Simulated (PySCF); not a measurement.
Computed with PySCF with CAM-B3LYP-D3(BJ)/def2-TZVP // CAM-B3LYP-D3(BJ)/def2-SVP. All species are isolated molecules in the gas phase. One relaxed conformer stands for a flexible species; it need not be the lowest. Delta-SCF ions had no search for a lower state. Excitations are Tamm–Dancoff values on a coarser integration grid. The basis has no diffuse functions, so Rydberg states are missing or too high.

Reference species (SMILES): `C[N]([In]([N](C)C)[N](C)C)C` (neutral, multiplicity 1).

| Property | Value |
|---|---|
| vertical ionisation energy (Delta-SCF) | 7.41 eV |
| HOMO–LUMO gap | 7.40 eV |
| brightest of the four lowest singlets (TDA) | 4.85 eV |
| HOMO | -6.97 eV |

Changed species: `[N](C)([InH2])C` (2 of 3 N(CH3)2 replaced by H; the reference has 0 of 3 N(CH3)2 replaced by H).

Problem. Give the shifts of the vertical ionisation energy (Delta-SCF), HOMO–LUMO gap, brightest of the four lowest singlets (TDA) and HOMO.

Solution. the vertical ionisation energy (Delta-SCF) rises by 0.35 eV, to 7.76 eV; the HOMO–LUMO gap falls by 0.59 eV, to 6.81 eV; the brightest of the four lowest singlets (TDA) decreases by 0.48 eV, to 4.37 eV; the HOMO falls by 0.30 eV, to -7.27 eV.
